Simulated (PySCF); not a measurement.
C₄H₂ClF, SMILES C#C/C=C(\F)Cl. Atoms are numbered in the order given.

```xyz
8

C     -0.0543     3.1628     0.0000
C     -0.3569     1.9870     0.0000
C     -0.7454     0.6226     0.0000
C      0.1353    -0.3933     0.0000
F      1.4429    -0.2086     0.0000
Cl    -0.3100    -2.0569     0.0000
H      0.2205     4.2006     0.0000
H     -1.8082     0.3693     0.0000
```
Charge 0, spin multiplicity 1.

Coordinates come from a B3LYP-D3(BJ)/def2-SVP optimisation. The structure was generated by enumeration; whether it is a known compound was not checked.

Two levels are set side by side: PBE/pcSseg-1 (PySCF) and B3LYP/pcSseg-1 (PySCF). GIAO shifts against CFCl3 (¹⁹F), HCl (³⁵Cl), TMS (¹H), TMS (¹³C) at the same level; non-relativistic, no solvent, atoms listed together averaged. Without spin–orbit terms, shifts of atoms bonded to Cl or Br come out too high at both levels. Differences are taken from unrounded values.

| quantity | B3LYP |
|---|---|
| δ(¹³C) of C1 (ppm) | 95.1 |
| δ(¹³C) of C2 (ppm) | 77.5 |
| δ(¹³C) of C3 (ppm) | 96.8 |
| δ(¹³C) of C4 (ppm) | 177.6 |
| δ(¹⁹F) of F5 (ppm) | -60.7 |
| δ(³⁵Cl) of Cl6 (ppm) | 297.3 |
| δ(¹H) of H7 (ppm) | 3.60 |
| δ(¹H) of H8 (ppm) | 5.21 |

### Question
What does PBE give, and how far is it from B3LYP? (An estimate is asked for; the answer gives what the named calculation found.)

### Answer

```json
[
 {"quantity": "δ(¹³C) of C1 (ppm)", "PBE": "94.4", "PBE minus B3LYP": "-0.7"},
 {"quantity": "δ(¹³C) of C2 (ppm)", "PBE": "80.4", "PBE minus B3LYP": "2.9"},
 {"quantity": "δ(¹³C) of C3 (ppm)", "PBE": "93.2", "PBE minus B3LYP": "-3.6"},
 {"quantity": "δ(¹³C) of C4 (ppm)", "PBE": "174.0", "PBE minus B3LYP": "-3.6"},
 {"quantity": "δ(¹⁹F) of F5 (ppm)", "PBE": "-66.5", "PBE minus B3LYP": "-5.7"},
 {"quantity": "δ(³⁵Cl) of Cl6 (ppm)", "PBE": "315.8", "PBE minus B3LYP": "18.5"},
 {"quantity": "δ(¹H) of H7 (ppm)", "PBE": "3.56", "PBE minus B3LYP": "-0.04"},
 {"quantity": "δ(¹H) of H8 (ppm)", "PBE": "5.19", "PBE minus B3LYP": "-0.02"}
]
```

Rough cost on one machine, each run with all the roots and properties that it gave: B3LYP against PBE within a factor of 2.
